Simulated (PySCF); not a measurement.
Job file and geometry (Å, from PBE0-D3(BJ)/def2-SVP) of an NMR shielding run on `[O+]1([GaH2-][CH]2CC2)CCCC1`, C$_{7}$H$_{15}$GaO, GIAO wB97X-D/pcSseg-1 NMR shielding, non-relativistic, gas phase (PySCF); density fitting, a coarse starting grid and PySCF grid level 2 are the driver's defaults:

```
$ OMP_NUM_THREADS=1 python probes_run.py task.json out

{"job": {"kind": "nmr", "xc": "wB97X-D", "basis": "pcSseg-1", "pop": false}, "charge": 0, "multiplicity": 1}
C     -2.818535    -0.120834     0.620059
C     -2.056277    -1.276173    -0.055676
C     -1.068516    -0.560601    -0.965173
O     -0.759875     0.642580    -0.262890
Ga     0.898401     0.626585     1.103938
C      2.184318    -0.389252     0.013416
C      2.514746     0.066221    -1.393682
C      3.530954     0.218335    -0.312690
C     -1.991269     1.126349     0.276151
H     -3.844415    -0.022929     0.237344
H     -2.881512    -0.271628     1.706028
H     -2.711813    -1.961073    -0.611150
H     -1.508394    -1.864464     0.694204
H     -0.125203    -1.090758    -1.146810
H     -1.521133    -0.290721    -1.935892
H      1.089120     2.195187     1.172101
H      0.132506    -0.099298     2.290949
H      2.211372    -1.476980     0.153211
H      2.692844    -0.697093    -2.158192
H      2.027445     0.967916    -1.780184
H      4.403450    -0.441484    -0.334007
H      3.750555     1.226751     0.052781
H     -2.483392     1.747222    -0.491233
H     -1.748427     1.762425     1.137590
```

Q: What does the program print?

A: 
```
coarse grid: 85936 points
cycle   1  E = -2275.4058829993  dE =  7.901e-01  |g| = 9.963e-01  |ddm| = 4.269e+00
cycle   2  E = -2275.4003638187  dE =  5.519e-03  |g| = 1.025e+00  |ddm| = 9.447e-01
cycle   3  E = -2275.5119070968  dE = -1.115e-01  |g| = 8.942e-02  |ddm| = 5.184e-01
cycle   4  E = -2275.5129941605  dE = -1.087e-03  |g| = 4.349e-02  |ddm| = 7.771e-02
cycle   5  E = -2275.5133162767  dE = -3.221e-04  |g| = 8.448e-03  |ddm| = 3.249e-02
cycle   6  E = -2275.5133286692  dE = -1.239e-05  |g| = 2.748e-03  |ddm| = 1.004e-02
cycle   7  E = -2275.5133303738  dE = -1.705e-06  |g| = 5.274e-04  |ddm| = 3.021e-03
final grid: 183536 points
cycle   8  E = -2275.5130304292  dE = -2.521e-06  |g| = 8.194e-04  |ddm| = 3.594e-03
cycle   9  E = -2275.5130304932  dE = -6.398e-08  |g| = 7.118e-04  |ddm| = 1.029e-03
cycle  10  E = -2275.5130305603  dE = -6.714e-08  |g| = 1.072e-04  |ddm| = 4.176e-04
cycle  11  E = -2275.5130305619  dE = -1.532e-09  |g| = 4.813e-05  |ddm| = 1.121e-04
cycle  12  E = -2275.5130305623  dE = -4.538e-10  |g| = 9.159e-06  |ddm| = 4.574e-05
converged SCF energy = -2275.5130305623

GIAO shielding tensors (ppm)
atom      isotropic    diamagn.    paramagn.     s11        s22        s33       span
  0 C      159.848     250.919     -91.072    129.490    174.770    175.282     45.792
  1 C      158.931     251.863     -92.932    131.996    171.115    173.681     41.685
  2 C      113.508     247.142    -133.634     71.832    103.725    164.968     93.136
  3 O      275.872     403.391    -127.519    194.147    301.432    332.037    137.891
  4 Ga    1377.885    2640.474   -1262.589   1272.778   1395.902   1464.974    192.196
  5 C      189.261     252.465     -63.204    149.443    190.213    228.128     78.686
  6 C      182.282     249.384     -67.102    152.811    175.905    218.129     65.318
  7 C      179.596     257.613     -78.018    151.828    173.314    213.645     61.817
  8 C      113.816     244.389    -130.573     70.420    100.429    170.599    100.178
  9 H       29.722      28.292       1.430     24.631     26.865     37.669     13.038
 10 H       29.310      29.581      -0.271     25.529     26.290     36.112     10.583
 11 H       29.734      29.665       0.069     24.751     26.919     37.531     12.781
 12 H       29.373      32.572      -3.199     25.257     27.740     35.122      9.866
 13 H       26.703      34.445      -7.742     20.603     28.359     31.147     10.545
 14 H       28.200      31.915      -3.715     22.993     26.502     35.104     12.111
 15 H       27.277      31.348      -4.071     20.828     23.810     37.191     16.363
 16 H       26.744      31.504      -4.760     19.341     25.168     35.722     16.381
 17 H       32.024      33.682      -1.658     24.803     28.861     42.409     17.606
 18 H       30.892      30.306       0.586     25.643     25.987     41.044     15.401
 19 H       31.122      32.183      -1.061     25.274     28.998     39.095     13.820
 20 H       30.718      30.107       0.610     24.392     26.351     41.411     17.019
 21 H       30.912      31.632      -0.721     23.999     28.838     39.897     15.898
 22 H       27.996      29.611      -1.615     22.200     26.634     35.154     12.954
 23 H       27.344      30.430      -3.086     22.303     27.116     32.614     10.311
```

Q: Turn these shieldings into chemical shifts. δ = σ(ref) − σ, references computed at the same level: TMS for $^{13}$C (184.54 ppm) and $^{1}$H (31.38 ppm); $^{17}$O (333.19 ppm) vs H2O; GaH4- for $^{71}$Ga (1714.23 ppm).

A: Averaging equivalent atoms: C 2/8: 70.9; C 0/1: 25.1; C 6/7: 3.6; C 5: -4.7; O 3: 57.3; Ga 4: 336; H 15/16: 4.37; H 13/14/22/23: 3.82; H 9/10/11/12: 1.85; H 18/20: 0.58; H 19/21: 0.36; H 17: -0.64 ppm. Experimental scales use liquid or dissolved standards, which lie at an offset from isolated H2O (liquid H2O: subtract about 36 ppm).

Relativistic effects, spin–orbit coupling among them, are left out; they matter for Ga and for the light atoms bonded to it.

Size and cost of the density-fitted run: 252 basis functions, 75 s wall time on 1 thread of an Arm Neoverse V2, shared host; peak memory 1.5 GiB.
